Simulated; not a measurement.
Computed with an electronic-structure code on PBE0-D4/def2-TZVP structures; ΔE is electronic, products minus reactants. CBS: MP2 limit from def2 TZ/QZ plus the TZ coupled-cluster correction, frozen cores. This one scheme is used for every species. Functionals use def2-TZVPP. B3LYP here is the variant with VWN-RPA as its local correlation; programs differ in this. HSE06 is defined as in plane-wave codes. For Ga outer-core shells are correlated without core-valence functions, which leaves a few kJ/mol of doubt a bond. Scalar relativity is left out up to krypton. One conformer a species, not always the lowest.

`CB(F)C[SiH3]` + `[SH][GaH2]` → `[SiH3]C[S][GaH2]` + `CBF`  (substitution at a C–B bond)

Task: Is it downhill or uphill in electronic energy at CCSD(T)/CBS, and by how much? (Estimate.)

Result: the program gave: Uphill: ΔE = +80.3 kJ/mol.

Task: What do these levels give: B97M-V, B3LYP-D4, r2SCANh-D4, B2PLYP, PBE-QIDH, PBE0, HSE06, LC-ωPBE, SCS-MP2/def2-TZVPP, CCSD(T)/def2-TZVPP, MP2/def2-QZVPP, HF/CBS(def2)? (Estimate.)

Result: The calculation gave: B97M-V 92.2, B3LYP-D4 79.2, r2SCANh-D4 88.4, B2PLYP 83.6, PBE-QIDH 86.1, PBE0 87.2, HSE06 87.0, LC-ωPBE 89.5, SCS-MP2/def2-TZVPP 80.3, CCSD(T)/def2-TZVPP 84.4, MP2/def2-QZVPP 79.5, HF/CBS(def2) 87.9 kJ/mol.

Largest T1 diagnostic among the species: 0.013.

From BLYP to BHLYP (50 % exact exchange), in def2-TZVPP and without D4, ΔE moves by +6.1 kJ/mol. At CCSD(T), def2-SVP lies +9.5 kJ/mol from the extrapolated value and def2-TZVPP +4.1 kJ/mol. The D4 term adds −6.2 kJ/mol with B3LYP and −3.0 kJ/mol with PBE0; it sums over pairs of atoms, weighted by their polarisabilities, and B3LYP, whose exchange is more repulsive, gets the larger term.

Wall-clock times of runs on species here (5 to 13 atoms): PBE0-D4/def2-TZVPP single point (4 runs), 1.5 to 6 s each; PBE0-D4/def2-TZVP vibrational analysis (3 runs), 30 to 99 s each. They ran on 2 to 4 threads of AMD EPYC 7R13 or Intel Xeon 6975P-C (where recorded). Some hosts were shared with other jobs. The program was a development build.
